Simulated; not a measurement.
Species: the protactinium ion Pa72+. Configuration: [Ar] 3d1. Method: scalar-relativistic Kohn-Sham, PBE, spin-polarised, spherical densities, finite nucleus; open shells are filled with parallel spins first (spin-orbit coupling, left out, can overturn this in heavy ions); Fermi nuclear charge, rms radius 5.6995 fm; computed with a radial shooting solver on a logarithmic mesh with Libxc functionals.

Unscreened Slater integrals over Kohn-Sham orbitals (eV). They are taken over the spin-up orbitals.

integral    value
F0(3d,3d)  191.54
F2(3d,3d)  99.347
F4(3d,3d)  64.358
F0(3d,3p)  177.80
F2(3d,3p)  85.148
G1(3d,3p)  89.797
G3(3d,3p)  60.522
F0(3d,3s)  178.82
G2(3d,3s)  72.921
F0(3d,2p)  241.61
F2(3d,2p)  74.256
G1(3d,2p)  70.661
G3(3d,2p)  40.703
F0(3p,3p)  170.13
F2(3p,3p)  84.593
F0(3p,3s)  170.59
G1(3p,3s)  110.95
F0(3p,2p)  225.61
F2(3p,2p)  58.286
G0(3p,2p)  23.647
G2(3p,2p)  26.140
F0(3s,3s)  171.48
F0(3s,2p)  223.76
G1(3s,2p)  23.802
F0(2p,2p)  462.57
F2(2p,2p)  217.40

Derived for the open shells (J is the average intra-shell exchange parameter used in DFT+U). 3d: Racah B = F2/49 - 5 F4/441 = 1.298 eV, C = 35 F4/441 = 5.108 eV, C/B = 3.94, F4/F2 = 0.648, J = (F2 + F4)/14 = 11.69 eV.

Cost: the run behind this took 0.11 s on one thread (processor not recorded).
